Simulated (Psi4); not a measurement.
sodium chloride (ClNa), singlet, at a GFN2-xTB geometry (such geometries of metal compounds can be far from the true shape).

Input for Psi4:
```
memory 2 GB

molecule {
0 1
Na   -0.00000000   -0.00000000   -1.36328114
Cl    0.00000000    0.00000000    0.88212309
}

set {
  basis def2-svp
}

energy('m11')
print_variables()
```

**Question.** What number of basis functions does M11/def2-SVP run with Psi4 1.11 give?

**Answer.** 33

**Question.** Predict the dipole moment from M11/def2-SVP.

**Answer.** 8.13 D

**Question.** Estimate the nuclear repulsion energy that M11/def2-SVP returns for this input.

**Answer.** 44.0705 Eh
